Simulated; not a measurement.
A set of 12 reactions (ligand exchange), with CCSD(T)/CBS values in kJ/mol:

| reaction | ΔE |
| --- | --- |
| `C=C=C[SiH2][SiH3]` + `SS` → `[SiH3]SS` + `C=C=C[SiH3]` | -55.5 |
| `BB(C)[SiH2]F` + CH₃OH → `BB(C)OC` + `F[SiH3]` | -139.8 |
| `CC(N)[SiH2]N` + `N[SiH](O)F` → `N[SiH2]O[SiH](N)F` + `CCN` | -138.8 |
| `BC(=O)CO` + `N=C=O` → `BN=C=O` + `O=CCO` | -106.2 |
| `OB(Br)O[SiH3]` + HBr → `OB(Br)Br` + `O[SiH3]` | 63.0 |
| `[OH][GeH2][O][SiH3]` + `N[SiH3]` → `[OH][GeH2][NH][SiH3]` + `O[SiH3]` | 26.9 |
| `CB(Cl)CN` + `CCO` → `CCOB(C)Cl` + CH₃NH₂ | -142.4 |
| `[F][In]([SH])[Br]` + NH₃ → `[NH2][In]([SH])[Br]` + H–F | 37.9 |
| `CB[SiH](O)[SiH3]` + HCl → `CB[SiH]([SiH3])Cl` + H₂O | -26.5 |
| `BC([SiH3])B[SiH3]` + `[SiH3]S` → `[SiH3]BS[SiH3]` + `BC[SiH3]` | -62.5 |
| `C[SiH]([AlH2])Cl` + `O[SiH3]` → `C[SiH]([AlH2])O[SiH3]` + HCl | -1.9 |
| `CB(Cl)CN` + `O[SiH3]` → `CB(Cl)O[SiH3]` + CH₃NH₂ | -135.6 |

Isolated molecules relaxed with PBE0-D4/def2-TZVP; ΔE leaves out vibrations. CCSD(T)/CBS is the MP2 limit (def2-TZVPP, def2-QZVPP) plus CCSD(T) − MP2 in def2-TZVPP, frozen cores. This one scheme is used for every species. Functionals use def2-TZVPP. B3LYP here is the variant with VWN-RPA as its local correlation; programs differ in this. Elements past krypton have def2 core potentials. For Br, Ge, In outer-core shells are correlated without core-valence functions, which leaves a few kJ/mol of doubt a bond. Scalar relativity is left out up to krypton. Each species was taken in one conformer, which may not be the lowest. Close contacts that the SMILES don't draw, and that count in the energies: O···B 1.73 Å in `BC(=O)CO`.

Give the mean, mean absolute and largest difference (level minus CCSD(T)/CBS, kJ/mol) for: PBE-D4, PBE0-D4, ωB97X-V, B2PLYP, PBE, r2SCAN, PBE0, B3LYP, SCS-MP2/def2-TZVPP, CCSD(T)/def2-TZVPP, MP2/def2-QZVPP, SCS-MP2/def2-QZVPP, HF/CBS(def2), CCSD/CBS(def2). (An estimate is asked.)

The calculation gave: 
```csv
level,mean,mean absolute,largest
PBE-D4,6.7,8.0,22.6
PBE0-D4,4.4,5.1,15.7
ωB97X-V,2.6,2.6,11.1
B2PLYP,-1.1,4.9,-10.1
PBE,6.7,8.7,21.6
r2SCAN,3.6,3.9,13.7
PBE0,4.4,5.5,14.7
B3LYP,0.3,6.7,16.8
SCS-MP2/def2-TZVPP,-3.0,4.4,-12.3
CCSD(T)/def2-TZVPP,0.0,2.5,6.3
MP2/def2-QZVPP,-2.6,3.0,-8.4
SCS-MP2/def2-QZVPP,-3.0,4.0,-10.3
HF/CBS(def2),-6.8,17.0,-39.0
CCSD/CBS(def2),-0.5,1.6,-4.9
```

The largest T1 diagnostic in the set is 0.018, for `N=C=O` (customary mark 0.02).

CCSD(T)/CBS is a level of theory with its own doubt, and the functionals carry their triple-zeta basis error, so these figures describe this set and don't rank the functionals.

Wall times of runs on species here (2 to 15 atoms): PBE-D4/def2-TZVPP single point (42 runs), 0.2 to 4.3 s each on 2 to 4 threads, plus one NVIDIA H100 GPU for 2 of the runs; wB97X-V/def2-TZVPP single point (42 runs), 0.4 to 15 s each on 2 to 4 threads, plus one NVIDIA H100 GPU for 2 of the runs; PBE0-D4/def2-TZVP relaxation (42 runs), 0.65 s to 1.9 min each on 2 to 4 threads, plus one NVIDIA H100 GPU for 3 of the runs; PBE0-D4/def2-TZVP vibrational analysis (29 runs), 0.8 s to 3.5 min each on 2 to 4 threads, plus one NVIDIA H100 GPU for one of the runs. They ran on various AMD EPYC and Arm Neoverse processors (where recorded). Some hosts and some GPUs were shared, and the program was a development build.
